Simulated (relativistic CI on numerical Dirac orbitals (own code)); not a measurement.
## Radial parameters of Rn2+

Calculated at this level of theory: Dirac-Coulomb-Breit CI, orbitals from a KLI potential per configuration, model QED (radiative potential, 1s self-energy scaled to tabulated hydrogen-like ionisation energies), valence Slater integrals scaled by 0.85, P86 correlation energy added to each configuration (own radial code, finite nucleus).

Slater integrals F^k, G^k are unscaled and averaged over j, outside the closed core [Xe] 4f14 5d10; ζ comes from projecting the Hamiltonian with its Breit term on Σ l·s of the shell.

- 6s2.6p4: F^2(6p,6p) = 47630, ζ(6p) = 23615 cm⁻¹; <r>(6p) = 2.257, <r^2>(6p) = 5.737 (bohr units).
- 6s2.6p3.6d: F^2(6p,6p) = 48274, ζ(6p) = 24849, F^2(6p,6d) = 30476, G^1(6p,6d) = 31009, G^3(6p,6d) = 19583, ζ(6d) = 711.19 cm⁻¹; <r>(6p) = 2.226, <r^2>(6p) = 5.581, <r>(6d) = 3.473, <r^2>(6d) = 13.69 (bohr units).
- 6s.6p5: G^1(6s,6p) = 60180, ζ(6p) = 23427 cm⁻¹; <r>(6s) = 1.811, <r^2>(6s) = 3.672, <r>(6p) = 2.245, <r^2>(6p) = 5.677 (bohr units).

In this model ζ of a weakly bound d, f or g electron outside closed shells comes out too small, for d by up to a factor of two or three and at times with the wrong sign; that of an outer p electron is too small as well.

For a near-neutral ion this model can misplace configurations by up to about 10,000 cm⁻¹ (more where the count of f electrons changes) and terms by 10 to 25 % of their spread. Rates follow the energies as ν³ (E1, M1) or ν⁵ (E2), so they and the lifetimes can be off by large factors. The fine structure of a lone outer electron comes out too small, for d and f at times inverted, and misplaced configurations move strength between like terms.

Averages of the first 10 configurations, taken without configuration mixing, which lowers the lowest level and can move excited configurations by several eV; other configurations of the list can lie among them:

| Configuration | Parity | States | Average energy above the lowest level (eV) |
| --- | --- | --- | --- |
| 6s2.6p4 | even | 15 | 3.8 |
| 6s2.6p3.6d | odd | 200 | 19.3 |
| 6s.6p5 | odd | 12 | 20.8 |
| 6s2.6p3.6f | even | 280 | 27.8 |
| 6s2.6p3.7s | odd | 40 | 18.5 |
| 6p6 | even | 1 | 40.3 |
| 6s2.6p3.7p | even | 120 | 22.1 |
| 6s.6p4.6d | even | 300 | 35.9 |
| 6s2.6p3.5f | even | 280 | 24.4 |
| 6s2.6p3.8s | odd | 40 | 25.7 |

The run behind this took 4.8 s of wall time on one thread of Intel Xeon Platinum 8259CL (Skylake/Cascade Lake). The host was shared with other jobs, which can slow a run.
